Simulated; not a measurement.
`CB(C)[SiH2]F` + SiH₄ → `CB(C)[SiH3]` + `F[SiH3]` at 298.15 K and 1 bar (formal exchange of groups at a B–Si bond).

Program: an electronic-structure code. Geometries: PBE0-D4/def2-TZVP. ΔE: electronic, gas phase. CCSD(T)/CBS adds triple-zeta CCSD(T) − MP2 to the extrapolated MP2 energy (def2 sets, frozen cores). This one scheme is used for every species. Each species was taken in one conformer, which may not be the lowest.

```json
{"species": "`CB(C)[SiH2]F`", "CCSD(T)/CBS energy (Eh)": "-494.64628", "H − E (kJ/mol)": "276.8", "S (J/(mol·K))": "371.0"}
{"species": "SiH₄", "CCSD(T)/CBS energy (Eh)": "-291.46306", "H − E (kJ/mol)": "92.1", "S (J/(mol·K))": "204.8"}
{"species": "`CB(C)[SiH3]`", "CCSD(T)/CBS energy (Eh)": "-395.38582", "H − E (kJ/mol)": "286.9", "S (J/(mol·K))": "356.9"}
{"species": "`F[SiH3]`", "CCSD(T)/CBS energy (Eh)": "-390.72345", "H − E (kJ/mol)": "82.6", "S (J/(mol·K))": "238.5"}
```

H − E and S are ideal-gas, rigid-rotor, harmonic terms from PBE0-D4/def2-TZVP, for one conformer and one mirror image of each species. 1 Eh = 2625.50 kJ/mol, R = 8.31446 J/(mol·K).

Task: By hand: ΔE, ΔH, ΔS and ΔG.

Result: ΔE = (-395.38582) + (-390.72345) − (-494.64628) − (-291.46306) = 0.00007 Eh = 0.2 kJ/mol. Δ(H − E) = 286.9 + 82.6 − 276.8 − 92.1 = 0.6, so ΔH = 0.8 kJ/mol. ΔS = 356.9 + 238.5 − 371.0 − 204.8 = 19.6 J/(mol·K). ΔG = 0.8 − 298.15 × (19.6)/1000 = -5.0 kJ/mol.

Task: By hand: the equilibrium constant, and the temperature at which ΔG would vanish if ΔH and ΔS stayed fixed.

Result: log₁₀ K = −ΔG/(RT ln 10) = 0.9. ΔG = 0 at ΔH/ΔS = 41 K, though so small a ΔH makes that figure unsure.

TΔS isn't small against ΔH here. The sign of ΔG lies within the doubt. A doubt of 5 kJ/mol in ΔE shifts log₁₀ K by 0.9 here. Other conformers and mirror images would add mixing entropy, several J/(mol·K) or more a flexible species. Modes under 60 cm⁻¹, often nearly free rotors, make the harmonic entropy too high. These are equilibria of isolated gas molecules and say nothing of rates. Largest T1 diagnostic: 0.011 (customary marks: 0.02 for closed shells, 0.045 for open ones).

Wall times of runs on species here (5 to 13 atoms): PBE0-D4/def2-TZVP relaxation (4 runs), 2 to 44 s each; PBE0-D4/def2-TZVP vibrational analysis (4 runs), 7.5 s to 2.1 min each. They ran on 2 to 4 threads of Arm Neoverse V2 or Intel Xeon Platinum 8488C (where recorded). Some hosts were shared with other jobs. The program was a development build.
